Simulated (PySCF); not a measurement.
C₂H₈Si, charge -1, doublet, geometry from GFN2-xTB (a state made from the parent by changing its charge; the spin is typed, not shown lowest) (in this run its highest filled SCF level lies above zero, so its values depend strongly on the basis, on diffuse functions most of all); HF/cc-pVDZ (PySCF).

A correct input:

PySCF was given this input:
```python
from pyscf import gto, scf

mol = gto.M(
    atom='''
Si
C  1 1.919968
C  1 1.919968 2 115.421167
H  1 1.588987 3 93.376935 2 95.357970
H  1 1.588279 4 167.469073 2 122.131357
H  2 1.090694 1 113.027442 5 35.559537
H  2 1.090603 6 106.856790 1 120.292979
H  2 1.090608 7 106.860360 6 -114.701399
H  3 1.090603 1 109.320334 5 83.315918
H  3 1.090694 9 106.856789 1 122.639813
H  3 1.090608 9 106.860360 10 114.701398
''',
    basis='cc-pvdz',
    charge=-1,
    spin=1,
    verbose=4,
)

mf = scf.UHF(mol)
mf.kernel()
```

It converges to -369.23254 Eh.

Edit:
```diff
-mf = scf.UHF(mol)
+mf = scf.RHF(mol)
 mf.kernel()
```

Q: What happens when this is run?

A: A restricted method was typed for an open shell. The run ends without an error, but with the result of another method (restricted open-shell): -369.22999 Eh against -369.23254 Eh for the correct input (1.60 kcal/mol). Signs: <S^2> 0.75 in place of 0.76.

Edit:
```diff
     spin=1,
+    max_memory=4,
 )
```

Q: What does the program do after this edit?

A: max_memory was typed in GB, but PySCF reads MB. The program accepts it and gives the same energy as the correct input, -369.23254 Eh, so here the slip does no harm.

Edit:
```diff
 C  1 1.919968 2 115.421167
-H  1 1.588987 3 93.376935 2 95.357970
+H  1 1.588987 1 93.376935 2 95.357970
 H  1 1.588279 4 167.469073 2 122.131357
```

Q: What does the program do after this edit?

A: Row 4 names one atom for both the bond and the angle. The program stops before any SCF cycle: `numpy.linalg.LinAlgError: A singular matrix detected: slice(s) [0] are singular.`.

Edit:
```diff
     charge=-1,
-    spin=1,
 )
```

Q: Predict the outcome of the edited job.

A: spin was left out for an open shell. The program stops before any SCF cycle: `RuntimeError: Electron number 35 and spin 0 are not consistent`.
